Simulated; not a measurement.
All-electron atom: Ir2+ in [Kr] 4d10 4f14 5s2 5p5.5 5d7 6d0.5 (fractional occupations, a model configuration). All-electron calculation, Dirac Kohn-Sham, PW91, spin-unpolarised, spherical densities, point nucleus; open shells fill j = l - 1/2 first. Program: a radial shooting solver on a logarithmic mesh with Libxc functionals.

Normalised radial functions P(r) = r R(r) (large component), r in bohr:

```
   r/bohr * 5d5/2 (the largest magnitude, 0.851, reaches the edge; | marks zero)
 0.001698                             *
 0.002767                             *
 0.004471                             *
 0.007226                             *
  0.01168                             *
  0.01902                             *
  0.03074                             |*
  0.04968                             |   *
  0.08029                             |      *
   0.1308                             |       *
   0.2114                            *|
   0.3416                *            |
   0.5521                          *  |
   0.8994                             |                   *
    1.453                             |                          *
    2.349                             |              *
    3.796                             |   *
    6.184                             *
    9.993                             *
    16.15                             *
```

5d5/2: eigenvalue -27.393 eV, 2 radial nodes at r = 0.202, 0.592 bohr, <r> = 1.60 bohr, 90 % of the charge inside 2.44 bohr.

Run time: the run behind this took 0.27 s of wall time on one thread of Arm Neoverse N1. The host was shared with other jobs, which can slow a run.
